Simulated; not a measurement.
Reactions of CH7N3Si (`N=C[SiH](N)N`).

Gas-phase electronic energies from the program, PBE0-D4/def2-TZVP geometries. CBS: MP2 limit from def2 TZ/QZ plus the TZ coupled-cluster correction, frozen cores. This one scheme is used for every species. For Ga, Se outer-core shells are correlated without core-valence functions, which leaves a few kJ/mol of doubt a bond. Scalar relativity is left out up to krypton. Each species was taken in one conformer, which may not be the lowest.

```tsv
reaction	CCSD/CBS(def2) (eV)	CCSD(T)/CBS(def2) (eV)
`N=C[SiH](N)N` + `[OH][GaH][OH]` → `N[SiH](N)O` + `N=[CH][GaH][OH]`	-0.35	-0.34
`N=C[SiH](N)N` + `[SiH3]P` → `N=C[SiH2]N` + `N[SiH2]P`	0.31	0.31
`N=C[SiH](N)N` + `N[SiH3]` → `N[SiH](N)N[SiH3]` + `C=N`	-0.86	-0.86
`N=C[SiH](N)N` + CH₃NH₂ → `CN[SiH](N)N` + `C=N`	-0.73	-0.73
`N=C[SiH](N)N` + `CC[SeH]` → `CC[Se]C=N` + `N[SiH2]N`	0.18	0.14
`N=C[SiH](N)N` + `CB(F)BCl` → `N[SiH](N)Cl` + `CB(F)BC=N`	-0.28	-0.27
`N=C[SiH](N)N` + `BO` → `BOC=N` + `N[SiH2]N`	0.36	0.37
```

Largest T1 diagnostic: 0.015, for `BOC=N`.

Wall-clock times of runs on species here: PBE0-D4/def2-TZVP vibrational analysis (15 runs), 11 s to 3.1 min each. They ran on 2 to 4 threads of various AMD EPYC and Arm Neoverse processors (where recorded). Some shared hosts; development build.
